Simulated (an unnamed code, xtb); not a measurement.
Molecule: InH$_{3}$, charge 0, multiplicity 1. SMILES: [InH3]

Atoms: In1, H2, H3, H4. Bonds: In1-H2, In1-H3, In1-H4.

Optimised bond lengths (Å) and angles (degrees) at several levels: GFN1-xTB with xtb; r2SCAN/def2-TZVP with the unnamed code; MP2/def2-TZVP with the unnamed code.

| coordinate | GFN1-xTB | r2SCAN/def2-TZVP | MP2/def2-TZVP |
|---|---|---|---|
| In1-H2 | 1.709 | 1.722 | 1.740 |
| H2-In1-H3 | 120.0 | 120.0 | 120.0 |
